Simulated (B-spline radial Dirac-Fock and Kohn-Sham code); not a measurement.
## Magnetic form factor of the 5f shell of Lr

System: the free lawrencium atom in the configuration [Rn] 5f13 6d1 7s2 7p1 (an excited configuration).

The computed values come from a radial finite-basis atomic code: Dirac-Fock densities. ⟨j_K⟩ is the integral of the 5f radial density with the spherical Bessel function j_K(4πsr), s = sin θ/λ.

| s (Å⁻¹) | ⟨j0⟩ | ⟨j2⟩ | ⟨j4⟩ | ⟨j6⟩ |
| --- | --- | --- | --- | --- |
| 0 | 1.0000 | 0.0000 | 0.0000 | 0.0000 |
| 0.05 | 0.9802 | 0.0079 | 0.0000 | 0.0000 |
| 0.1 | 0.9236 | 0.0300 | 0.0004 | 0.0000 |
| 0.15 | 0.8372 | 0.0623 | 0.0020 | 0.0001 |
| 0.2 | 0.7311 | 0.0995 | 0.0056 | 0.0003 |
| 0.25 | 0.6155 | 0.1364 | 0.0118 | 0.0008 |
| 0.3 | 0.4998 | 0.1687 | 0.0207 | 0.0019 |
| 0.35 | 0.3908 | 0.1937 | 0.0317 | 0.0038 |
| 0.4 | 0.2934 | 0.2100 | 0.0442 | 0.0067 |
| 0.45 | 0.2100 | 0.2177 | 0.0573 | 0.0105 |
| 0.5 | 0.1414 | 0.2173 | 0.0701 | 0.0151 |
| 0.6 | 0.0461 | 0.1979 | 0.0919 | 0.0264 |
| 0.7 | -0.0033 | 0.1633 | 0.1059 | 0.0388 |
| 0.8 | -0.0213 | 0.1236 | 0.1112 | 0.0503 |
| 0.9 | -0.0207 | 0.0859 | 0.1085 | 0.0596 |
| 1 | -0.0110 | 0.0542 | 0.0998 | 0.0659 |
| 1.1 | 0.0014 | 0.0299 | 0.0873 | 0.0690 |
| 1.2 | 0.0129 | 0.0130 | 0.0729 | 0.0691 |
| 1.4 | 0.0272 | -0.0030 | 0.0446 | 0.0621 |
| 1.6 | 0.0298 | -0.0039 | 0.0223 | 0.0495 |

Radial moments of the shell: ⟨r²⟩ = 1.086, ⟨r⁴⟩ = 2.285, ⟨r⁶⟩ = 9.025 in powers of bohr.
